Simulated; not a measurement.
K+, 18 electrons, occupied as [Ne] 3s2 3p5.75 4s0.25 (fractional occupations, a model configuration). Calculated with a radial shooting solver on a logarithmic mesh with Libxc functionals: Dirac Kohn-Sham, PBEsol, spin-unpolarised, spherical densities, finite nucleus; open shells are shared between the two j in proportion to 2j + 1; Fermi nuclear charge, rms radius 3.4349 fm.

Radial electron density D(r) = 4 pi r^2 rho(r):

| r (bohr) | D(r) (e/bohr) |
|---|---|
| 0.005969 | 1.696 |
| 0.006784 | 2.119 |
| 0.007772 | 2.672 |
| 0.008904 | 3.351 |
| 0.0102 | 4.176 |
| 0.01169 | 5.167 |
| 0.01339 | 6.342 |
| 0.01534 | 7.711 |
| 0.01758 | 9.277 |
| 0.02014 | 11.03 |
| 0.02307 | 12.92 |
| 0.02643 | 14.91 |
| 0.03028 | 16.90 |
| 0.03442 | 18.66 |
| 0.03943 | 20.28 |
| 0.04517 | 21.49 |
| 0.05176 | 22.15 |
| 0.0593 | 22.17 |
| 0.06793 | 21.51 |
| 0.07783 | 20.30 |
| 0.08917 | 18.76 |
| 0.1022 | 17.24 |
| 0.117 | 16.15 |
| 0.1341 | 15.83 |
| 0.1536 | 16.49 |
| 0.176 | 18.02 |
| 0.2 | 19.91 |
| 0.2292 | 21.77 |
| 0.2626 | 22.79 |
| 0.3008 | 22.36 |
| 0.3447 | 20.31 |
| 0.3949 | 16.91 |
| 0.4524 | 12.90 |
| 0.5183 | 9.182 |
| 0.5938 | 6.547 |
| 0.6803 | 5.336 |
| 0.7794 | 5.356 |
| 0.893 | 6.005 |
| 1.023 | 6.583 |
| 1.163 | 6.613 |
| 1.332 | 5.960 |
| 1.526 | 4.774 |
| 1.749 | 3.397 |
| 2.003 | 2.146 |
| 2.295 | 1.210 |
| 2.629 | 0.6214 |
| 3.013 | 0.3068 |
| 3.451 | 0.1609 |
| 3.954 | 0.09715 |
| 4.53 | 0.06458 |
| 5.19 | 0.04191 |
| 5.899 | 0.02518 |
| 6.758 | 0.01252 |
| 7.743 | 0.005106 |
| 8.871 | 0.001654 |
| 10.16 | 0.0004129 |

D(r) has 3 maxima, at r = 0.0556, 0.271, 1.10 bohr, and minima at 0.131, 0.725 bohr, inside which lie 2.16, 10.36 electrons.

The run behind this took 0.1 s (wall time) on one thread (processor not recorded).
